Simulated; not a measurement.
Ionisation ladder of curium, from Cm LXVII to Cm LXXXVIII. Each ion is in the ground configuration listed by NIST, and IE = E(next ion) - E(this ion). Calculated with a radial shooting solver on a logarithmic mesh with Libxc functionals: scalar-relativistic Kohn-Sham, exchange-only LDA, spin-polarised, spherical densities, point nucleus; open shells are filled with parallel spins first (spin-orbit coupling, left out, can overturn this in heavy ions).

| species | configuration | IE, Delta-SCF (eV) | -e(HOMO) (eV) | HOMO | <r> HOMO (bohr) | IE, NIST (eV) | kind | error (eV) |
|---|---|---|---|---|---|---|---|---|
| Cm LXVII | [Ar] 3d10 4s2 | 5139.8 | 5103.9 | 4s | 0.267 | 5110 | theory | +29.8 |
| Cm LXVIII | [Ar] 3d10 4s1 | 5230.7 | 5194.5 | 4s up | 0.267 | 5200 | theory | +30.7 |
| Cm LXIX | [Ar] 3d10 | 8364.1 | 8280.7 | 3d | 0.127 | 8270 | theory | +94.1 |
| Cm LXX | [Ar] 3d9 | 8543.0 | 8459.1 | 3d down | 0.126 | 8440 | theory | +103.0 |
| Cm LXXI | [Ar] 3d8 | 8722.8 | 8638.5 | 3d down | 0.125 | 8620 | theory | +102.8 |
| Cm LXXII | [Ar] 3d7 | 8903.3 | 8818.7 | 3d down | 0.125 | 8820 | theory | +83.3 |
| Cm LXXIII | [Ar] 3d6 | 9084.1 | 8999.4 | 3d down | 0.124 | 9000 | theory | +84.1 |
| Cm LXXIV | [Ar] 3d5 | 9316.9 | 9229.3 | 3d up | 0.123 | 9180 | theory | +136.9 |
| Cm LXXV | [Ar] 3d4 | 9504.1 | 9416.0 | 3d up | 0.122 | 9630 | theory | -125.9 |
| Cm LXXVI | [Ar] 3d3 | 9692.1 | 9603.5 | 3d up | 0.122 | 9820 | theory | -127.9 |
| Cm LXXVII | [Ar] 3d2 | 9880.7 | 9791.9 | 3d up | 0.121 | 10020 | theory | -139.3 |
| Cm LXXVIII | [Ar] 3d1 | 10069.7 | 9980.8 | 3d up | 0.120 | 10220 | theory | -150.3 |
| Cm LXXIX | [Ar] | 11082.9 | 11007.1 | 3p | 0.134 | 10760 | theory | +322.9 |
| Cm LXXX | [Ne] 3s2 3p5 | 11250.8 | 11175.3 | 3p down | 0.134 | 10920 | theory | +330.8 |
| Cm LXXXI | [Ne] 3s2 3p4 | 11415.9 | 11341.8 | 3p down | 0.133 | 11100 | theory | +315.9 |
| Cm LXXXII | [Ne] 3s2 3p3 | 11631.6 | 11553.0 | 3p up | 0.132 | 11270 | theory | +361.6 |
| Cm LXXXIII | [Ne] 3s2 3p2 | 11802.5 | 11724.2 | 3p up | 0.132 | 12740 | theory | -937.5 |
| Cm LXXXIV | [Ne] 3s2 3p1 | 11970.7 | 11893.7 | 3p up | 0.131 | 12950 | theory | -979.3 |
| Cm LXXXV | [Ne] 3s2 | 13412.6 | 13340.8 | 3s | 0.129 | 13350 | theory | +62.6 |
| Cm LXXXVI | [Ne] 3s1 | 13603.6 | 13530.6 | 3s up | 0.129 | 13550 | theory | +53.6 |
| Cm LXXXVII | [Ne] | 28964 | 28754 | 2p | 0.0498 | 27740 | theory | +1224.2 |
| Cm LXXXVIII | [He] 2s2 2p5 | 29418 | 29209 | 2p down | 0.0495 | 28180 | theory | +1237.7 |

Reference values: NIST Atomic Spectra Database (exp. = measured, semi-emp. = semi-empirical, theory = theoretical value adopted there). The ionisation energy per charge of the ion left behind rises most, in proportion, at Cm LXXXVII ([Ne]), from 158.18 to 332.92 eV. Open shells are spherical and high-spin; term and fine-structure splittings are not resolved. Spin-orbit splitting is averaged out at the scalar-relativistic level.

Time and hardware: 23 timed runs behind this needed 0.11 to 0.23 s of wall time each (median 0.18 s), on one thread (processor not recorded).
